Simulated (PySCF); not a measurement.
# Cf⁶⁹⁺ (californium, charge +69) across methods

[Ar] 3d10 4s1, 2S determinant. Computed with PySCF 2.14 in an even-tempered Gaussian basis (17 s from 12 bohr⁻², ratio 2.5; 14 p from 16 bohr⁻², ratio 2.5; 7 d from 28 bohr⁻², ratio 2.5; 4 f from 69 bohr⁻², ratio 2.7; 4 g from 100 bohr⁻², ratio 2.7), with the spin-free X2C one-electron Hamiltonian (Gaussian nucleus).

```csv
method,E (hartree),mean ε 3d α (eV),mean ε 3d β (eV),mean ε 4s α (eV),Σ⟨r²⟩ (bohr²),⟨S²⟩
LDA,-28497.77,-8624.7,-8622.6,-5487.0,0.4475,0.750
UHF,-28512.23788,-8728.3,-8726.0,-5516.5,0.4472,0.750
BP86,-28520.15,-8626.5,-8624.4,-5487.6,0.4471,0.750
PBE0,-28516.55,-8652.1,-8649.8,-5495.3,0.4472,0.750
M06-2X,-28519.15,-8679.9,-8678.0,-5499.8,0.4472,0.750
PBE,-28517.43,-8625.9,-8623.7,-5487.9,0.4472,0.750
r2SCAN,-28516.76,-8636.3,-8633.5,-5485.0,0.4472,0.750
```

Spin-orbit coupling, which splits the p, d and f shells strongly at this Z, is absent.
